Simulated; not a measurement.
Reaction (isomerisation): `C/C=C/[SiH2]N` → `CC(=N)C[SiH3]`

Isolated molecules relaxed with PBE0-D4/def2-TZVP; ΔE leaves out vibrations. CCSD(T)/CBS adds triple-zeta CCSD(T) − MP2 to the extrapolated MP2 energy (def2 sets, frozen cores). One conformer a species, not always the lowest.

```tsv
species	MP2/def2-TZVPP energy (Eh)
`C/C=C/[SiH2]N`	-463.16402
`CC(=N)C[SiH3]`	-463.13437
```

(1) Work out ΔE.

Largest T1 diagnostic among the species: 0.012.

## Answers

(1) ΔE = (-463.13437) − (-463.16402) = 0.02965 Eh = +77.8 kJ/mol. CCSD(T)/CBS gives +79.4 kJ/mol.

In def2-TZVPP, CCSD(T) changes the Hartree–Fock value by −11.5 kJ/mol (the triples alone add −2.7 kJ/mol) and MP2 changes it by −6.6 kJ/mol. The D4 term adds −4.0 kJ/mol with B3LYP and −2.2 kJ/mol with PBE0; it sums over pairs of atoms, weighted by their polarisabilities, and B3LYP, whose exchange is more repulsive, gets the larger term.

B3LYP here is the variant with VWN-RPA as its local correlation; programs differ in this.

Wall times of runs on species here (14 atoms): PBE0-D4/def2-TZVPP single point (2 runs), 3.8 to 5.5 s each; CCSD(T)/def2-TZVPP single point (2 runs), 5 to 5.3 min each. They ran on 4 threads of Arm Neoverse V1. The hosts were shared, and the program was a development build.
